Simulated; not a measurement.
`[SiH3]/C=C/[SiH2]Cl` + `[SH][GeH2][Cl]` → `Cl[SiH2][S][GeH2][Cl]` + `C=C[SiH3]`  (ligand exchange at the Si–C bond)

Calculated with an electronic-structure code (gas phase, PBE0-D4/def2-TZVP geometries, no zero-point term in ΔE). CBS: MP2 limit from def2 TZ/QZ plus the TZ coupled-cluster correction, frozen cores. For Ge outer-core shells are correlated without core-valence functions, which leaves a few kJ/mol of doubt a bond. Scalar relativity is left out up to krypton. One conformer a species, not always the lowest.

```tsv
species	MP2/def2-QZVPP energy (Eh)
`[SiH3]/C=C/[SiH2]Cl`	-1118.12550
`[SH][GeH2][Cl]`	-2935.23009
`Cl[SiH2][S][GeH2][Cl]`	-3684.70737
`C=C[SiH3]`	-368.67396
```

(1) Work out ΔE.

Largest T1 diagnostic among the species: 0.011.

Answers

(1) ΔE = (-3684.70737) + (-368.67396) − (-1118.12550) − (-2935.23009) = -0.02574 Eh = -67.6 kJ/mol. CCSD(T)/CBS gives -64.2 kJ/mol.

The D4 term adds −8.7 kJ/mol with B3LYP and −4.6 kJ/mol with PBE0; it sums over pairs of atoms, weighted by their polarisabilities, and B3LYP, whose exchange is more repulsive, gets the larger term. In def2-TZVPP, CCSD(T) changes the Hartree–Fock value by −5.2 kJ/mol (the triples alone add −1.6 kJ/mol) and MP2 changes it by −10.5 kJ/mol.

B3LYP here is the variant with VWN-RPA as its local correlation; programs differ in this.

Wall times of runs on species here (6 to 12 atoms): PBE0-D4/def2-TZVPP single point (4 runs), 1.9 to 15 s each on 2 to 4 threads, plus one NVIDIA H100 GPU for one of the runs; PBE0-D4/def2-TZVP vibrational analysis (3 runs), 61 s to 2.6 min each on 2 to 4 threads. They ran on AMD EPYC 7R13 or Arm Neoverse V2 (where recorded). Some hosts and some GPUs were shared, and the program was a development build.
